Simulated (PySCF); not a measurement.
These are ωB97X-D3(BJ)/def2-SVPD // PBE0-D3(BJ)/def2-SVP (PySCF) values and carry that method's errors. Isolated molecules, 0 K electronic values unless said otherwise. Delta-SCF ions had no search for a lower state.  In the def2 sets, heavy atoms carry core potentials.

Reference species: SeB11H11 (neutral, multiplicity 1).

- vertical electron affinity (Delta-SCF): 0.37 eV
- vertical ionisation energy (Delta-SCF): 11.08 eV
- dipole moment: 4.36 D
- HOMO–LUMO gap: 11.40 eV

After one change: the vertical electron affinity (Delta-SCF) goes up by 0.61 eV; the vertical ionisation energy (Delta-SCF) falls by 0.28 eV; the dipole moment goes up by 1.52 D; the HOMO–LUMO gap falls by 0.84 eV.

Problem. What was changed between the two runs? The new species is one of these.
A. ortho-P2B10H10
B. TeB11H11
C. para-Si2B10H12
D. ortho-As2B10H10

Solution. B, TeB11H11
